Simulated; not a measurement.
Results of a calculation; reference values are marked as such.
Q: Successive ionisation energies (eV) of one element, from differences of total energies of ions in their ground configurations, starting at charge 88: 30136, 30587, 31194, 31666, 32128, 37084, 37578, 147644, 149741. Level of theory: scalar-relativistic Kohn-Sham, BLYP, spin-polarised, spherical densities, finite nucleus; open shells are filled with parallel spins first (spin-orbit coupling, left out, can overturn this in heavy ions); Fermi nuclear charge, rms radius 5.82 fm (estimated from 0.836 A^(1/3) + 0.57 fm) (a radial shooting solver on a logarithmic mesh with Libxc functionals). Which element is it?

A: Berkelium (Z = 97). The first species listed is Bk88+ in [He] 2s2 2p5, the last Bk96+ in 1s1.

Cost: 9 timed runs behind this took 0.03 to 0.1 s of wall time each (median 0.08 s), on one thread (processor not recorded).
